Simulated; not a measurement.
Calculated with an electronic-structure code (gas phase, PBE0-D4/def2-TZVP geometries, no zero-point term in ΔE). CCSD(T)/CBS is the MP2 limit (def2-TZVPP, def2-QZVPP) plus CCSD(T) − MP2 in def2-TZVPP, frozen cores. Functionals use def2-TZVPP. B3LYP here is the variant with VWN-RPA as its local correlation; programs differ in this. HSE06 is defined as in plane-wave codes. One conformer a species, not always the lowest.

Reaction (substitution at a C–C bond): `CCCCCCC=O` + `CCCCO` → `CCCCOCCCC` + `CCC=O`

`CCCCCCC=O`:

Z-matrix (Å, degrees):
```
C
C 1 1.519
H 1 1.094 2 111.1
H 1 1.092 2 111.6 3 120.2
H 1 1.093 2 111.0 3 -119.6
C 2 1.520 1 113.0 3 59.8
H 2 1.096 1 109.6 3 -178.4
H 2 1.096 1 109.7 3 -62.3
C 6 1.520 2 112.9 1 179.5
H 6 1.096 2 108.8 1 57.2
H 6 1.098 2 109.3 1 -58.5
C 9 1.524 6 114.5 2 175.5
H 9 1.097 6 109.0 2 -61.3
H 9 1.096 6 109.1 2 53.8
C 12 1.529 9 114.0 6 60.9
H 12 1.095 9 109.7 6 -61.0
H 12 1.096 9 109.3 6 -176.9
C 15 1.497 12 111.3 9 61.1
H 15 1.097 12 108.9 9 179.1
H 15 1.091 12 112.3 9 -61.3
O 18 1.201 15 125.3 12 -123.1
H 18 1.115 15 114.6 12 56.2
```

`CCCCO`:

Z-matrix (Å, degrees):
```
C
C 1 1.519
H 1 1.093 2 111.1
H 1 1.094 2 111.1 3 -119.6
H 1 1.092 2 111.6 3 120.2
C 2 1.520 1 112.9 3 59.6
H 2 1.096 1 109.6 3 -178.2
H 2 1.096 1 109.6 3 -62.3
C 6 1.515 2 112.9 1 179.5
H 6 1.096 2 110.1 1 -58.8
H 6 1.099 2 109.3 1 57.8
O 9 1.412 6 113.3 2 177.4
H 9 1.094 6 110.0 2 59.5
H 9 1.100 6 109.8 2 -57.9
H 12 0.961 9 108.2 6 58.9
```

`CCCCOCCCC`:

Z-matrix (Å, degrees):
```
C
C 1 1.519
H 1 1.092 2 111.6
H 1 1.094 2 111.1 3 120.2
H 1 1.093 2 111.1 3 -120.2
C 2 1.520 1 112.9 3 -180.0
H 2 1.096 1 109.5 3 58.0
H 2 1.096 1 109.5 3 -57.8
C 6 1.517 2 112.4 1 -179.1
H 6 1.095 2 110.1 1 -58.0
H 6 1.096 2 109.5 1 58.7
O 9 1.409 6 112.9 2 178.8
H 9 1.100 6 110.0 2 -56.8
H 9 1.094 6 109.7 2 60.4
C 12 1.409 9 114.4 6 85.4
C 15 1.517 12 112.9 9 85.4
H 15 1.100 12 110.8 9 -38.5
H 15 1.095 12 106.3 9 -154.3
C 16 1.520 15 112.4 12 178.8
H 16 1.096 15 109.7 12 -59.1
H 16 1.095 15 108.5 12 56.8
C 19 1.519 16 112.9 15 -179.1
H 19 1.096 16 109.4 15 58.6
H 19 1.096 16 109.3 15 -57.0
H 22 1.093 19 111.1 16 59.8
H 22 1.094 19 111.1 16 -59.8
H 22 1.092 19 111.6 16 -180.0
```

`CCC=O`:

Z-matrix (Å, degrees):
```
C
C 1 1.524
H 1 1.091 2 110.8
H 1 1.093 2 111.3 3 119.8
H 1 1.092 2 111.1 3 -120.0
C 2 1.499 1 111.6 3 -175.3
H 2 1.091 1 112.2 3 62.4
H 2 1.098 1 109.4 3 -57.3
O 6 1.200 2 125.2 1 -126.5
H 6 1.115 2 114.5 1 53.2
```

Q: Is it downhill or uphill in electronic energy at CCSD(T)/CBS, and by how much? (Estimate.)

A: the program gave: Uphill: ΔE = +9.0 kcal/mol.

Q: What do these levels give: PBE-D4, BLYP-D4, r2SCANh-D4, PBE-QIDH, BLYP, B3LYP, r2SCAN0, HSE06, CAM-B3LYP, RPA@PBE/def2-TZVPP, MP2/def2-SVP, CCSD/CBS(def2)? (An estimate is asked.)

A: Computed: PBE-D4 7.7, BLYP-D4 6.4, r2SCANh-D4 7.8, PBE-QIDH 8.9, BLYP 5.5, B3LYP 6.2, r2SCAN0 8.0, HSE06 7.9, CAM-B3LYP 6.4, RPA@PBE/def2-TZVPP 7.9, MP2/def2-SVP 8.5, CCSD/CBS(def2) 9.0 kcal/mol.

Largest T1 diagnostic among the species: 0.013.

Leaving LDA and LC-ωPBE aside and taking each functional with its dispersion term where it has one, the values spread over 2.5 kcal/mol, from BLYP-D4 to PBE-QIDH. At CCSD(T), def2-SVP lies −1.9 kcal/mol from the extrapolated value and def2-TZVPP −0.5 kcal/mol.

Wall-clock times of runs on species here (10 to 27 atoms): BLYP-D4/def2-TZVPP single point (4 runs), 0.95 to 11 s each on 2 to 5 threads, plus one NVIDIA H100 GPU for 2 of the runs; PBE-D4/def2-TZVPP single point (4 runs), 1.1 to 8.1 s each on 2 to 5 threads, plus one NVIDIA H100 GPU for 2 of the runs; r2SCANh-D4/def2-TZVPP single point (4 runs), 1.9 to 9.1 s each on 2 to 5 threads, plus one NVIDIA H100 GPU for 2 of the runs; CCSD(T)/def2-SVP single point (4 runs), 1.4 to 11 s each on 2 to 5 threads, plus one NVIDIA H100 GPU for 2 of the runs; PBE0-D4/def2-TZVP relaxation (4 runs), 11 to 49 s each on 2 to 5 threads, plus one NVIDIA H100 GPU for 2 of the runs; PBE0-D4/def2-TZVP vibrational analysis (2 runs), 49 s to 3.7 min each on 4 threads. They ran on various AMD EPYC and Arm Neoverse processors. The hosts and some GPUs were shared with other jobs. The program was a development build.
